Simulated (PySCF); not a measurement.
Trends in electronic spectra. The calculation used TDDFT CAM-B3LYP/def2-SVPD, vertical, gas phase, core orbitals frozen in the response in PySCF. Geometries: GFN2-xTB; one conformer of each isolated species. Triplets are in the Tamm–Dancoff approximation. 'Strongest' means the level of largest summed f among the lowest 8 singlets; it needn't be the same kind of state in each.

**Question.** Rank by computed lowest singlet excitation energy, lowest first.
A. `[SiH3]C1=CC=CP=C1`
B. `[SiH3]P([SiH2]NC)[SiH3]`
C. `C[SiH2]SC[Si@@H](F)[SiH3]`
D. `C#Cc1ncc(C)n1[SiH3]`
E. `O=[P@H]1C=C1F`
F. `C#CCNC`
G. `CSc1cnnn1C`

**Answer.** A (4.82 eV), D (5.14 eV), G (5.30 eV), C (5.44 eV), B (5.81 eV), E (5.95 eV), F (6.22 eV).

```tsv
SMILES	S1 (eV)	strongest (eV)	T1 (eV)	HOMO (eV)	f (S1)	first f ≥ 0.01 (nm)	S1 mainly
[SiH3]c1cccpc1	4.82	6.50	3.21	-8.32	0.007	249	H→L+1 (57%)
C#Cc1ncc(C)n1[SiH3]	5.14	5.14	3.54	-7.50	0.352	241	H→L (93%)
CSc1cnnn1C	5.30	6.00	4.35	-7.77	0.000	207	H→L (70%)
C[SiH2]SC[Si@@H](F)[SiH3]	5.44	7.22	5.19	-8.25	0.005	187	H→L (56%)
CN[SiH2]P([SiH3])[SiH3]	5.81	6.42	5.39	-8.14	0.018	213	H→L (64%)
O=[P@H]1C=C1F	5.95	7.80	4.87	-9.70	0.004	181	H→L (92%)
C#CCNC	6.22	7.22	5.45	-8.15	0.014	199	H→L (74%)
```

H and L stand for HOMO and LUMO.

Mean S1 by what the SMILES shows (count): a double or triple bond but no aromatic ring 6.09 eV (2); single bonds only 5.63 eV (2); an aromatic ring 5.09 eV (3).

- `[SiH3]c1cccpc1`: Löwdin shares by element: HOMO carbon 48% or more, phosphorus 29% (atoms not listed hold the other 22%); LUMO carbon 46% or more, phosphorus 34% (atoms not listed hold the other 21%).
- `C#Cc1ncc(C)n1[SiH3]`: Löwdin shares by element: HOMO carbon 67% or more (atoms not listed hold the other 33%); LUMO carbon 46% or more, nitrogen 15% or more (atoms not listed hold the other 39%).
- `CSc1cnnn1C`: Löwdin shares by element: HOMO sulfur 40%, carbon 29% or more, nitrogen 14% or more (atoms not listed hold the other 17%); LUMO sulfur 49%, hydrogen 16% or more, carbon 16% or more (atoms not listed hold the other 19%).
- `C[SiH2]SC[Si@@H](F)[SiH3]`: Löwdin shares by element: HOMO sulfur 70%, carbon 10% or more, silicon 9% or more; LUMO silicon 48% or more, sulfur 9%, hydrogen 8% or more (atoms not listed hold the other 35%).
- `CN[SiH2]P([SiH3])[SiH3]`: Löwdin shares by element: HOMO phosphorus 50%, silicon 15% or more, nitrogen 14% (atoms not listed hold the other 22%); LUMO silicon 31% or more, phosphorus 14%, carbon 10% (atoms not listed hold the other 45%).
- `O=[P@H]1C=C1F`: Löwdin shares by element: HOMO oxygen 43%, carbon 29%, phosphorus 18%; LUMO carbon 62%, phosphorus 16%, fluorine 8%.
- `C#CCNC`: Löwdin shares by element: HOMO nitrogen 60%, carbon 22% or more (atoms not listed hold the other 18%); LUMO carbon 62% (atoms not listed hold the other 38%).

Timing: 7 timed runs behind this (TDDFT CAM-B3LYP/def2-SVPD; inputs of 7 to 18 atoms) needed 7.8 s to 2.2 min of wall time each (median 67 s), on one thread of various AMD EPYC and Arm Neoverse processors (where recorded). Some hosts were shared with other jobs, which can slow a run.
